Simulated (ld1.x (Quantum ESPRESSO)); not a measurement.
PBE PAW dataset for nitrogen, non-relativistic all-electron reference.

The input file (ld1.x (Quantum ESPRESSO) 7.5):

```
&input
   title='N', zed=7., rel=0, dft='PBE', iswitch=3,
   config='[He] 2s1 2p4 3d-2',
   nld=3, rlderiv=2.20, eminld=-3.0, emaxld=5.0, deld=0.02
 /
 &inputp
   pseudotype=3, lpaw=.true., tm=.true., lloc=-1, rcloc=0.80,
   nlcc=.true., new_core_ps=.true., rcore=0.95,
   which_augfun='BG', rmatch_augfun=0.60,
   file_pseudopw='N.UPF', file_wfcaegen='ae.wfc', file_wfcncgen='nc.wfc', file_beta='beta', file_chi='chi', file_wfcusgen='us.wfc'
 /
5
2S  1  0   1.00   0.00  0.75  1.05  0.0
2S  1  0   0.00  -0.90  0.75  1.05  0.0
2P  2  1   4.00   0.00  1.35  1.85  0.0
2P  2  1   0.00   2.45  1.35  1.85  0.0
3D  3  2  -2.00   0.50  1.50  2.00  0.0
 &test
   configts(1)='2s1 2p4'
 /
```

Command:

```bash
ld1.x < N.in > N.out
```

The program printed (shortened: banner, matrices, multipoles, cross overlaps and the repeated all-electron block are left out):

```
Program LD1 v.7.5

     !!!!!!!!!!!!!!!!!!! WARNING !!!!!!!!!!!!!!!!!!!!!!!
     Message from routine ld1_readin:
     US requires at least two energies per channel 3D
     !!!!!!!!!!!!!!!!!!!!!!!!!!!!!!!!!!!!!!!!!!!!!!!!!!!
     --------------------------- All-electron run ----------------------------

     N

     atomic number is  7.00
     dft =PBE   lsd =0 sic =0 latt =0  beta=0.20 tr2=1.0E-14
     Exchange-correlation= PBE
                           (   1   4   3   4   0   0   0)
     mesh =1085 r(mesh) =  99.89202 a.u. xmin = -7.00 dx = 0.01250
     1 Ry =  13.60569312 eV

     n l     nl                  e(Ry)          e(Ha)          e(eV)
     1 0     1S 1( 2.00)       -28.3187       -14.1594      -385.2959
     2 0     2S 1( 1.00)        -1.3966        -0.6983       -19.0019
     2 1     2P 1( 4.00)        -0.5521        -0.2760        -7.5111

     final scf error:  1.7E-15 reached in  37 iterations

     Etot =    -107.998949 Ry,     -53.999475 Ha,   -1469.400564 eV

     Ekin =     107.663292 Ry,      53.831646 Ha,    1464.833706 eV
     Encl =    -254.088818 Ry,    -127.044409 Ha,   -3457.054482 eV
     Eh   =      51.423442 Ry,      25.711721 Ha,     699.651575 eV
     Exc  =     -12.996865 Ry,      -6.498433 Ha,    -176.831363 eV

     normalization and overlap integrals

     s(1S/1S) =  1.000000  <r> =   0.2298  <r2> =    0.0714  r(max) =   0.1483
     s(2S/2S) =  1.000000  <r> =   1.3176  <r2> =    2.1065  r(max) =   1.0167
     s(2P/2P) =  1.000000  <r> =   1.4708  <r2> =    2.8561  r(max) =   0.9671

     ------------------------ End of All-electron run ------------------------

     --------------------- Generating PAW atomic setup --------------------

      Generating local potential from pseudized AE potential:
      Matching radius rcloc =   0.8000

      Local pseudo, rcloc= 0.802 Estimated cut-off energy=    36.91 Ry

      Computing core charge for nlcc:

       r > 0.96 : true rho core
      Core charge pseudized with two Bessel functions
      Integrated core pseudo-charge :   0.08
      Wfc-us  2S rcutus= 1.056  Estimated cut-off energy=    40.22 Ry
      Wfc-us  2S rcutus= 1.056  Estimated cut-off energy=    41.13 Ry
      Wfc-us  2P rcutus= 1.830  Estimated cut-off energy=    23.59 Ry
      Wfc-us  2P rcutus= 1.830  Estimated cut-off energy=    48.55 Ry
      Wfc-us  3D rcutus= 2.022  Estimated cut-off energy=    25.27 Ry

     Required augmentation: BG   radius:    0.600000
     Message from routine us2paw:
     WARNING: using Bloechl style augmentation functions is not a good idea, as analytical overlap are not implemented in pwscf: use BESSEL or GAUSS instead.
     Message from routine us2paw:
     WARNING: using Bloechl style augmentation functions is not a good idea, as analytical overlap are not implemented in pwscf: use BESSEL or GAUSS instead.
     Message from routine us2paw:
     WARNING: using Bloechl style augmentation functions is not a good idea, as analytical overlap are not implemented in pwscf: use BESSEL or GAUSS instead.
     Message from routine us2paw:
     WARNING: using Bloechl style augmentation functions is not a good idea, as analytical overlap are not implemented in pwscf: use BESSEL or GAUSS instead.
     [... 1 repeated lines left out ...]
     WARNING: using Bloechl style augmentation functions is not a good idea, as analytical overlap are not implemented in pwscf: use BESSEL or GAUSS instead.
     [... 1 repeated lines left out ...]
     WARNING: using Bloechl style augmentation functions is not a good idea, as analytical overlap are not implemented in pwscf: use BESSEL or GAUSS instead.
     [... 1 repeated lines left out ...]
     WARNING: using Bloechl style augmentation functions is not a good idea, as analytical overlap are not implemented in pwscf: use BESSEL or GAUSS instead.
     [... 1 repeated lines left out ...]
     WARNING: using Bloechl style augmentation functions is not a good idea, as analytical overlap are not implemented in pwscf: use BESSEL or GAUSS instead.
     [... 1 repeated lines left out ...]
     WARNING: using Bloechl style augmentation functions is not a good idea, as analytical overlap are not implemented in pwscf: use BESSEL or GAUSS instead.
     [... 1 repeated lines left out ...]
     WARNING: using Bloechl style augmentation functions is not a good idea, as analytical overlap are not implemented in pwscf: use BESSEL or GAUSS instead.
     [... 1 repeated lines left out ...]
     WARNING: using Bloechl style augmentation functions is not a good idea, as analytical overlap are not implemented in pwscf: use BESSEL or GAUSS instead.
     [... 1 repeated lines left out ...]
     WARNING: using Bloechl style augmentation functions is not a good idea, as analytical overlap are not implemented in pwscf: use BESSEL or GAUSS instead.
     [... 1 repeated lines left out ...]
     WARNING: using Bloechl style augmentation functions is not a good idea, as analytical overlap are not implemented in pwscf: use BESSEL or GAUSS instead.
     [... 1 repeated lines left out ...]
     WARNING: using Bloechl style augmentation functions is not a good idea, as analytical overlap are not implemented in pwscf: use BESSEL or GAUSS instead.
     [... 1 repeated lines left out ...]
     WARNING: using Bloechl style augmentation functions is not a good idea, as analytical overlap are not implemented in pwscf: use BESSEL or GAUSS instead.
     [... 1 repeated lines left out ...]
     WARNING: using Bloechl style augmentation functions is not a good idea, as analytical overlap are not implemented in pwscf: use BESSEL or GAUSS instead.
     [... 1 repeated lines left out ...]
     WARNING: using Bloechl style augmentation functions is not a good idea, as analytical overlap are not implemented in pwscf: use BESSEL or GAUSS instead.
     [... 1 repeated lines left out ...]
     WARNING: using Bloechl style augmentation functions is not a good idea, as analytical overlap are not implemented in pwscf: use BESSEL or GAUSS instead.
     [... 1 repeated lines left out ...]
     WARNING: using Bloechl style augmentation functions is not a good idea, as analytical overlap are not implemented in pwscf: use BESSEL or GAUSS instead.
     [... 1 repeated lines left out ...]
     WARNING: using Bloechl style augmentation functions is not a good idea, as analytical overlap are not implemented in pwscf: use BESSEL or GAUSS instead.
     [... 1 repeated lines left out ...]
     WARNING: using Bloechl style augmentation functions is not a good idea, as analytical overlap are not implemented in pwscf: use BESSEL or GAUSS instead.
     [... 1 repeated lines left out ...]
     WARNING: using Bloechl style augmentation functions is not a good idea, as analytical overlap are not implemented in pwscf: use BESSEL or GAUSS instead.
     [... 1 repeated lines left out ...]
     WARNING: using Bloechl style augmentation functions is not a good idea, as analytical overlap are not implemented in pwscf: use BESSEL or GAUSS instead.
     [... 1 repeated lines left out ...]
     WARNING: using Bloechl style augmentation functions is not a good idea, as analytical overlap are not implemented in pwscf: use BESSEL or GAUSS instead.
     [... 1 repeated lines left out ...]
     WARNING: using Bloechl style augmentation functions is not a good idea, as analytical overlap are not implemented in pwscf: use BESSEL or GAUSS instead.
     [... 1 repeated lines left out ...]
     WARNING: using Bloechl style augmentation functions is not a good idea, as analytical overlap are not implemented in pwscf: use BESSEL or GAUSS instead.
     [... 1 repeated lines left out ...]
     WARNING: using Bloechl style augmentation functions is not a good idea, as analytical overlap are not implemented in pwscf: use BESSEL or GAUSS instead.
     Gaussians generated with zeta:    87.890625

     Estimated PAW energy =  -26.752497 Ryd

     ------------------- End of pseudopotential generation -------------------

     Computing logarithmic derivative in   2.19319
     Computing logarithmic derivative in   2.19319
     Computing the partial wave expansion
     R is outside the sphere for l=    0 j= 0.00
     R is outside the sphere for l=    0 j= 0.00
     R is outside the sphere for l=    1 j= 0.00
     R is outside the sphere for l=    1 j= 0.00
     R is outside the sphere for l=    2 j= 0.00

     ---------------------- Testing the pseudopotential ----------------------

     N

     atomic number is  7.00   valence charge is  5.00
     dft = SLA  PW   PBX  PBC   lsd =0 sic =0 latt =0  beta=0.20 tr2=1.0E-14
     mesh =1085 r(mesh) =  99.89202 xmin = -7.00 dx = 0.01250

     n l     nl             e AE (Ry)        e PS (Ry)    De AE-PS (Ry)
     1 0     2S   1( 1.00)       -1.39661       -1.39661        0.00000
     2 1     2P   1( 4.00)       -0.55206       -0.55206       -0.00000

     eps = 6.9E-18  iter =  1

     Etot =    -107.998949 Ry,     -53.999475 Ha,   -1469.400564 eV
     Etotps =   -26.752497 Ry,     -13.376249 Ha,    -363.986269 eV

     Ekin =      19.496623 Ry,       9.748311 Ha,     265.265066 eV
     Encl =     -49.402219 Ry,     -24.701110 Ha,    -672.151435 eV
     Ehrt =      16.149965 Ry,       8.074982 Ha,     219.731463 eV
     Ecxc =     -12.996865 Ry,      -6.498433 Ha,    -176.831363 eV
     (Ecc =      -0.057355 Ry,      -0.028678 Ha,      -0.780360 eV)

     ---------------------- End of pseudopotential test ----------------------
```

The ghost test of this file was not conclusive. Its overlap operator is not positive definite in a basis up to 400 Ry (lowest eigenvalue p -4.95, d -2.07), so the file is unfit for use: the generalised eigenproblem breaks down once the basis is large enough, and its test numbers describe a broken file.

Generation and configuration tests took about 0.78 s on one core of a shared server CPU.

Transferability test of the new file with ld1.x, input:

```
&input
   title='N', zed=7., rel=0, dft='PBE', iswitch=2,
   config='[He] 2s1 2p4 3d-2'
 /
 &test
   file_pseudo='N.UPF', nconf=8,
   configts(1)='2s1 2p4',
   configts(2)='2s2 2p3',
   configts(3)='2s2 2p2',
   configts(4)='2s2 2p1',
   configts(5)='2s2 2p3.3',
   configts(6)='2s0 2p5',
   configts(7)='2s2 2p0',
   configts(8)='2s2 2p2.5'
 /
```

```bash
ld1.x < N.test.in > N.test.out
```

Pseudopotential blocks of its output, shortened (energy terms left out):

```
     ---------------------- Testing the pseudopotential ----------------------

     n l     nl             e AE (Ry)        e PS (Ry)    De AE-PS (Ry)
     1 0     2S   1( 1.00)       -1.39661       -1.39661        0.00000
     2 1     2P   1( 4.00)       -0.55206       -0.55206        0.00000

     eps = 2.7E-16  iter =  1

     Etot =    -107.998949 Ry,     -53.999475 Ha,   -1469.400564 eV
     Etotps =   -26.752497 Ry,     -13.376249 Ha,    -363.986270 eV

     ---------------------- End of pseudopotential test ----------------------
```

The test run then stopped with an error in new_paw_hamiltonian: “negative rho”.
